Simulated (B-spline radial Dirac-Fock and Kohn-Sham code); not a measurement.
**Hs⁺: photoemission with 360 eV photons**

System: hassium as Hs⁺, [Rn] 5f14 6d5 7s2 (predicted ground configuration).

Calculated with a radial finite-basis atomic code, using independent-particle photoionisation in a Dirac-Hartree-Slater potential with a Latter tail, all multipoles, thresholds from Dirac-Fock ΔSCF. The asymmetry parameter β is from the dipole term alone. Kinetic energies are from the vacuum level. Open shells are spread statistically over j, without multiplet splitting.

The last column is dσ/dΩ = σ/(4π) · [1 + β P₂(cos θ)] at θ = 90° from the polarisation vector of linearly polarised light.

| subshell | electrons | binding (eV) | kinetic (eV) | σ (kb) | β | dσ/dΩ (kb/sr) |
| --- | --- | --- | --- | --- | --- | --- |
| 5d3/2 | 4 | 263.2 | 96.78 | 136 | 0.66 | 7.21 |
| 5d5/2 | 6 | 239.4 | 120.6 | ? | ? | ? |
| 5f5/2 | 6 | 62.11 | 297.9 | 95.3 | -0.96 | 11.2 |
| 5f7/2 | 8 | 57.71 | 302.3 | 156 | -0.84 | 17.6 |
| 6s | 2 | 126.7 | 233.3 | 27.0 | -0.44 | 2.62 |
| 6p1/2 | 2 | 89.91 | 270.1 | 36.9 | 0.86 | 1.67 |
| 6p3/2 | 4 | 58.27 | 301.7 | 61.3 | -0.30 | 5.60 |
| 6d3/2 | 2 | 18.94 | 341.1 | 7.46 | -0.76 | 0.819 |
| 6d5/2 | 3 | 17.08 | 342.9 | 13.6 | -0.38 | 1.29 |
| 7s | 2 | 17.54 | 342.5 | 3.75 | -0.19 | 0.328 |

Question: What are σ and β for 5d5/2?

Answer: σ = 186 kb, the largest of all subshells and 26 % of the total, and β = -0.29, which gives dσ/dΩ = 16.9 kb/sr.

Run: 14 s of CPU time on 1 thread of Neoverse-N1 (shared host), peak memory 0.55 GiB.
